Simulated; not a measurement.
## Molecular dynamics of C₂H₃NaS

Input:

```yaml
crystal:
  periodic: [false, false, false]
  atoms:
    - { symbol: Na, position_ang: [-1.042359, -1.987925, 1.736659] }
    - { symbol: C, position_ang: [-0.020637, -0.784344, 0.3617] }
    - { symbol: C, position_ang: [-0.352292, 0.477152, 0.089607] }
    - { symbol: S, position_ang: [0.408082, 1.634116, -1.048658] }
    - { symbol: H, position_ang: [0.851071, -1.111042, -0.222809] }
    - { symbol: H, position_ang: [-1.192301, 0.965743, 0.575923] }
    - { symbol: H, position_ang: [1.348447, 0.8063, -1.492422] }
magnetization:
  spin_polarized: true
basis:
  gaussian: { orbitals: STO-3G }
hamiltonian:
  xc: hf
md:
  timestep: 0.5
  n_steps: 150
  ensemble: nvt_langevin
  temperature: 2000.0
  initial_velocities: maxwell_boltzmann
  seed: 196768
  friction: 0.01
```

Run as:

```bash
$ dft run input.yaml --threads 1 --pin off --max-ram 2048MiB --backend cpu --events-out ev --progress --plain --runs-dir out
```

It starts from a relaxed structure.

Output, in part (one step line in 6, the closing report, with atoms numbered from 0):

```
md step     0: t =     0.00 fs  T =  1714.3 K  F+E_penalty+E_count = -17129.45012814 eV  E_kin = 1.551120 eV  (111 SCF iters)
md step     6: t =     3.00 fs  T =  1137.8 K  F+E_penalty+E_count = -17128.85684053 eV  E_kin = 1.029547 eV  (64 SCF iters)
md step    12: t =     6.00 fs  T =  1121.7 K  F+E_penalty+E_count = -17128.55010039 eV  E_kin = 1.014939 eV  (62 SCF iters)
md step    18: t =     9.00 fs  T =  1147.7 K  F+E_penalty+E_count = -17128.65731169 eV  E_kin = 1.038457 eV  (40 SCF iters)
md step    24: t =    12.00 fs  T =  1407.8 K  F+E_penalty+E_count = -17128.73559491 eV  E_kin = 1.273768 eV  (36 SCF iters)
md step    30: t =    15.00 fs  T =  2066.5 K  F+E_penalty+E_count = -17129.11953915 eV  E_kin = 1.869845 eV  (34 SCF iters)
md step    36: t =    18.00 fs  T =  1805.2 K  F+E_penalty+E_count = -17128.74408127 eV  E_kin = 1.633353 eV  (32 SCF iters)
md step    42: t =    21.00 fs  T =  1263.4 K  F+E_penalty+E_count = -17128.13465843 eV  E_kin = 1.143179 eV  (35 SCF iters)
md step    48: t =    24.00 fs  T =  1566.8 K  F+E_penalty+E_count = -17128.26319746 eV  E_kin = 1.417678 eV  (36 SCF iters)
md step    54: t =    27.00 fs  T =  1978.8 K  F+E_penalty+E_count = -17128.73723542 eV  E_kin = 1.790450 eV  (72 SCF iters)
md step    60: t =    30.00 fs  T =  2347.7 K  F+E_penalty+E_count = -17129.03687508 eV  E_kin = 2.124244 eV  (41 SCF iters)
md step    66: t =    33.00 fs  T =  1833.4 K  F+E_penalty+E_count = -17128.56038124 eV  E_kin = 1.658889 eV  (39 SCF iters)
md step    72: t =    36.00 fs  T =  1372.8 K  F+E_penalty+E_count = -17128.10312797 eV  E_kin = 1.242150 eV  (38 SCF iters)
md step    78: t =    39.00 fs  T =  1773.4 K  F+E_penalty+E_count = -17128.38600644 eV  E_kin = 1.604631 eV  (35 SCF iters)
md step    84: t =    42.00 fs  T =  1703.5 K  F+E_penalty+E_count = -17128.46218925 eV  E_kin = 1.541341 eV  (37 SCF iters)
md step    90: t =    45.00 fs  T =  1818.9 K  F+E_penalty+E_count = -17128.63068102 eV  E_kin = 1.645781 eV  (38 SCF iters)
md step    96: t =    48.00 fs  T =  1720.7 K  F+E_penalty+E_count = -17128.67054799 eV  E_kin = 1.556935 eV  (39 SCF iters)
md step   102: t =    51.00 fs  T =  1329.7 K  F+E_penalty+E_count = -17128.48560491 eV  E_kin = 1.203133 eV  (40 SCF iters)
md step   108: t =    54.00 fs  T =  1938.5 K  F+E_penalty+E_count = -17128.66451009 eV  E_kin = 1.754005 eV  (35 SCF iters)
md step   114: t =    57.00 fs  T =  2157.7 K  F+E_penalty+E_count = -17128.66306766 eV  E_kin = 1.952322 eV  (33 SCF iters)
md step   120: t =    60.00 fs  T =  2382.9 K  F+E_penalty+E_count = -17128.99085509 eV  E_kin = 2.156071 eV  (34 SCF iters)
md step   126: t =    63.00 fs  T =  1694.4 K  F+E_penalty+E_count = -17128.69191532 eV  E_kin = 1.533147 eV  (33 SCF iters)
md step   132: t =    66.00 fs  T =  1143.1 K  F+E_penalty+E_count = -17128.43877941 eV  E_kin = 1.034322 eV  (70 SCF iters)
md step   138: t =    69.00 fs  T =  1172.3 K  F+E_penalty+E_count = -17128.54357482 eV  E_kin = 1.060708 eV  (31 SCF iters)
md step   144: t =    72.00 fs  T =  1387.7 K  F+E_penalty+E_count = -17128.88638694 eV  E_kin = 1.255607 eV  (33 SCF iters)
md step   150: t =    75.00 fs  T =  1898.4 K  F+E_penalty+E_count = -17129.02913793 eV  E_kin = 1.717709 eV  (72 SCF iters)
Total energy: -17129.02913793 eV, -629.4802103461 hartree
Atom 0 at    -0.163901    -2.014438     2.165186 Å, force    -0.175165    -1.421925     1.017877 eV/Å
Atom 1 at    -0.231589    -0.437046     0.954574 Å, force     0.974139     2.647028    -2.130934 eV/Å
Atom 2 at    -0.659514    -0.045071    -0.265511 Å, force    -0.808351    -1.168449     0.423659 eV/Å
Atom 3 at    -0.082767     1.312217    -1.228457 Å, force     0.693782     0.584885     0.294319 eV/Å
Atom 4 at     0.573559     0.310733     1.114823 Å, force     0.057614    -0.537790     1.265914 eV/Å
Atom 5 at    -1.428388    -0.546949    -0.812632 Å, force    -0.703890    -0.559434    -0.239418 eV/Å
Atom 6 at     0.839490     1.610961    -0.306685 Å, force    -0.038130     0.455685    -0.631416 eV/Å
Dipole moment:     0.170597    -1.335157     1.263591 e Å
```

The run went to its last step. The mean temperature of the second half is 16 % below the set value. A run of 0.075 ps of so small a system gives no equilibrium averages. Limits of this set-up: minimal basis.

The same pairs are bonded in the first frame and the last. Pairs count as bonded within 1.25 times the sum of covalent radii (0.12 Å more for H–H).

Last frame:

```xyz
7
Properties=species:S:1:pos:R:3
Na -0.164 -2.014 2.165
C -0.232 -0.437 0.955
C -0.659 -0.045 -0.266
S -0.083 1.312 -1.228
H 0.574 0.311 1.115
H -1.428 -0.547 -0.813
H 0.840 1.611 -0.307
```

The run took 60 s on 1 thread of Arm Neoverse V2, with other jobs on the host, peak memory 0.083 GiB.
